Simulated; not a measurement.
The numbers below are computed, except where a source is named.
These are the eigenvalues of the occupied orbitals of an atom or ion with whole-number occupations (Ry). Level of theory: scalar-relativistic Kohn-Sham, r2SCAN, spin-unpolarised, spherical densities, finite nucleus; meta-GGA in the generalised Kohn-Sham scheme; Fermi nuclear charge, rms radius of each element as measured or else 0.836 A^(1/3) + 0.57 fm (a radial shooting solver on a logarithmic mesh with Libxc functionals).

| orbital | eigenvalue |
|---|---|
| 1s | -8583.276 |
| 2s | -1650.741 |
| 2p | -1381.170 |
| 3s | -456.3796 |
| 3p | -381.2008 |
| 3d | -315.7911 |
| 4s | -154.0474 |
| 4p | -129.2080 |
| 4d | -104.0840 |
| 4f | -77.60894 |
| 5s | -69.14768 |
| 5p | -60.33276 |

Which element is it, and in what charge state? The configuration may be excited.

Answer. Z = 92, uranium, charge +27: U27+ in [Kr] 4d10 4f14 5s2 5p3. The list shows which subshells hold electrons but not how many an open one holds; the 1s level, -4291.6 hartree, gives Z - s = 92.6 by -(Z - s)^2/2, which with screening and relativity narrows Z to a few neighbours, and the depths of the outer levels then fix element, charge and occupations together.

Time and hardware: the run behind this took 0.13 s of wall time on one thread (processor not recorded).
